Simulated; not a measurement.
The numbers below are computed, except where a source is named.
Db7+, configuration [Rn] 5f12.

Code: a radial shooting solver on a logarithmic mesh with Libxc functionals. Model: Dirac Kohn-Sham, PBEsol, spin-unpolarised, spherical densities, finite nucleus; open shells fill j = l - 1/2 first; Fermi nuclear charge, rms radius 5.96 fm (estimated from 0.836 A^(1/3) + 0.57 fm).

Energy parts (eV):
part                       energy
total                 -1080251.90
kinetic                1444715.63
electron-nucleus      -2892546.85
Hartree                 384024.50
exchange-correlation    -16445.18

Orbitals (lengths in bohr, moments of r in powers of bohr):
| orbital | occ. | eigenvalue (eV) | <1/r> |
|---|---|---|---|
| 1s1/2 | 2 | -161125.0 | 159.1 |
| 2s1/2 | 2 | -31826.30 | 41.66 |
| 2p1/2 | 2 | -30908.46 | 41.90 |
| 2p3/2 | 4 | -23341.15 | 26.61 |
| 3s1/2 | 2 | -8435.287 | 14.85 |
| 3p1/2 | 2 | -7997.609 | 14.81 |
| 3p3/2 | 4 | -6195.292 | 10.74 |
| 3d3/2 | 4 | -5508.041 | 10.65 |
| 3d5/2 | 6 | -5176.213 | 9.960 |
| 4s1/2 | 2 | -2384.165 | 6.357 |
| 4p1/2 | 2 | -2175.614 | 6.263 |
| 4p3/2 | 4 | -1675.545 | 4.872 |
| 4d3/2 | 4 | -1348.241 | 4.703 |
| 4d5/2 | 6 | -1262.322 | 4.459 |
| 4f5/2 | 6 | -831.2157 | 4.234 |
| 4f7/2 | 8 | -806.6667 | 4.142 |
| 5s1/2 | 2 | -646.1909 | 2.917 |
| 5p1/2 | 2 | -556.7649 | 2.809 |
| 5p3/2 | 4 | -420.7095 | 2.271 |
| 5d3/2 | 4 | -289.7644 | 2.062 |
| 5d5/2 | 6 | -269.7574 | 1.962 |
| 5f5/2 | 6 | -120.1149 | 1.548 |
| 5f7/2 | 6 | -116.4557 | 1.511 |
| 6s1/2 | 2 | -174.9876 | 1.274 |
| 6p1/2 | 2 | -144.9228 | 1.171 |
| 6p3/2 | 4 | -117.9194 | 0.9623 |
| 6d3/2 | 0 | -80.8535 | 0.7817 |
| 6d5/2 | 0 | -77.8944 | 0.7508 |
| 7s1/2 | 0 | -71.6300 | 0.6054 |

The highest occupied level is 5f7/2 at -116.46 eV. For comparison, the ionisation energy in NIST's Atomic Spectra Database is 126 eV (theoretical). In exact Kohn-Sham theory the highest level is minus the ionisation energy, but local and semilocal functionals leave it too shallow, through self-interaction and a potential that decays too fast; potentials with the right tail come closer. The electron density at the nucleus is 1.875e+07 e/bohr^3. Summed over all electrons, <r^2> = 35.17 bohr^2, which gives a Langevin (diamagnetic) susceptibility term of -27.9 x 10^-6 cm^3/mol. The density falls to 0.001 e/bohr^3 at r = 2.74 bohr.

Beside tabulated values, note that spin-unpolarised runs miss the spin-polarisation part of the exchange energy of open shells.

The run behind this took 0.19 s of wall time on one thread (processor not recorded).
